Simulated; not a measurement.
`NB[SiH2][SiH3]` + `N=CO` → `NB/N=C/O` + `[SiH3][SiH3]`  (cleavage of the B–Si bond)

Gas-phase electronic energies from the program, PBE0-D4/def2-TZVP geometries. CCSD(T)/CBS is the MP2 limit (def2-TZVPP, def2-QZVPP) plus CCSD(T) − MP2 in def2-TZVPP, frozen cores. This one scheme is used for every species. DFT in def2-TZVPP. B3LYP here is the variant with VWN-RPA as its local correlation; programs differ in this. One conformer a species, not always the lowest.

`NB[SiH2][SiH3]`:

Cartesian coordinates in Å:
```
N -1.902 -1.486 0.222
B -0.761 -1.171 -0.498
Si -0.128 0.734 -0.672
Si 1.823 1.058 0.582
H -2.488 -0.798 0.666
H -2.228 -2.430 0.348
H -0.144 -2.075 -0.988
H -1.147 1.715 -0.184
H 0.186 1.083 -2.088
H 2.892 0.122 0.137
H 2.338 2.449 0.448
H 1.559 0.801 2.025
```

`N=CO`:

Z-matrix (Å, degrees):
```
C
O 1 1.336
N 1 1.258 2 122.1
H 1 1.092 2 110.5 3 -180.0
H 2 0.968 1 106.6 3 -0.0
H 3 1.014 1 111.3 2 180.0
```

`NB/N=C/O`:

Cartesian coordinates in Å:
```
N -1.393 0.152 -1.514
B -0.756 -0.334 -0.376
N 0.451 0.325 0.087
C 1.015 -0.125 1.119
O 2.127 0.404 1.630
H -2.230 -0.250 -1.894
H -1.038 0.945 -2.021
H -1.224 -1.287 0.194
H 0.685 -0.979 1.720
H 2.361 1.148 1.055
```

`[SiH3][SiH3]`:

```xyz
8

Si    1.019   -0.370   -0.437
Si   -1.019    0.370    0.437
H     2.106    0.586   -0.093
H     1.365   -1.705    0.121
H     0.934   -0.482   -1.918
H    -1.363    1.707   -0.118
H    -0.936    0.478    1.919
H    -2.106   -0.584    0.090
```

CCSD(T)/CBS gives -0.80 eV.

(1) Another level gave -0.73 eV. Which?
A. HF/def2-TZVPP
B. CCSD/def2-TZVPP
C. B3LYP/def2-TZVPP
D. PBE-D4/def2-TZVPP

Largest T1 diagnostic among the species: 0.015.

Answers

(1) D. PBE-D4 -0.73, B3LYP -0.88, CCSD/def2-TZVPP -0.83, HF/def2-TZVPP -1.02 eV.

From PBE to PBE0 (25 % exact exchange), in def2-TZVPP and without D4, ΔE moves by −0.04 eV. In def2-TZVPP, CCSD(T) changes the Hartree–Fock value by +0.22 eV (the triples alone add +0.02 eV) and MP2 changes it by +0.15 eV.

CCSD(T)/CBS has its own doubt, a few kJ/mol and more with outer-core shells, so smaller differences from it don't rank the levels.

Wall times of runs on species here (6 to 12 atoms): PBE0-D4/def2-TZVPP single point (4 runs), 0.85 to 3.6 s each on 2 to 4 threads; PBE-D4/def2-TZVPP single point (4 runs), 0.9 to 3.2 s each on 2 to 4 threads; PBE0-D4/def2-TZVP relaxation (4 runs), 6 to 37 s each on 2 to 4 threads; PBE0-D4/def2-TZVP vibrational analysis (3 runs), 20 s to 2.7 min each on 2 threads; CCSD(T)/def2-TZVPP single point (4 runs), 6.5 s to 2.7 min each on 2 to 4 threads; CCSD(T)/def2-QZVPP single point, 9.2 min on 2 threads. They ran on various Arm Neoverse and Intel Xeon processors (where recorded). Some hosts were shared, and the program was a development build.
